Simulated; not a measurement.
Consider the formal exchange of groups at a Ge–F bond: `[F][GeH2][SiH3]` + `BC` → `C[BH][GeH2][SiH3]` + H–F.

Calculated with an electronic-structure code (gas phase, PBE0-D4/def2-TZVP geometries, no zero-point term in ΔE). CCSD(T)/CBS adds triple-zeta CCSD(T) − MP2 to the extrapolated MP2 energy (def2 sets, frozen cores). This one scheme is used for every species. DFT in def2-TZVPP. For Ge outer-core shells are correlated without core-valence functions, which leaves a few kJ/mol of doubt a bond. Scalar relativity is left out up to krypton. One conformer a species, not always the lowest.

| level | ΔE (kcal/mol) | difference from CCSD(T)/CBS |
| --- | --- | --- |
| r2SCAN-D4 | 11.7 | 2.2 |
| ωB97X-V | 13.9 | 4.4 |
| ωB97M-V | 12.9 | 3.4 |
| B2PLYP | 14.2 | 4.7 |
| r2SCAN | 12.1 | 2.6 |
| HF/def2-TZVPP | 20.7 | 11.2 |
| MP2/def2-TZVPP | 10.3 | 0.8 |
| CCSD/def2-TZVPP | 11.6 | 2.1 |
| CCSD(T)/def2-TZVPP | 10.5 | 1.0 |
| CCSD/CBS(def2) | 10.5 | 1.0 |
| CCSD(T)/CBS | 9.5 | 0 |

Largest T1 diagnostic among the species: 0.012.

The D4 term adds −2.3 kcal/mol with B3LYP and −1.3 kcal/mol with PBE0; it sums over pairs of atoms, weighted by their polarisabilities, and B3LYP, whose exchange is more repulsive, gets the larger term. In def2-TZVPP, CCSD(T) changes the Hartree–Fock value by −10.1 kcal/mol (the triples alone add −1.0 kcal/mol) and MP2 changes it by −10.4 kcal/mol.

B3LYP here is the variant with VWN-RPA as its local correlation; programs differ in this.

CCSD(T)/CBS has its own doubt, a few kJ/mol and more with outer-core shells, so smaller differences from it don't rank the levels.

Wall-clock times of runs on species here (2 to 13 atoms): PBE0-D4/def2-TZVPP single point (4 runs), 0.15 to 4.1 s each on 2 to 4 threads; PBE0-D4/def2-TZVP vibrational analysis (3 runs), 1.2 to 82 s each on 2 threads. They ran on AMD EPYC 7R13 or Arm Neoverse V1 (where recorded). Some hosts were shared, and the program was a development build.
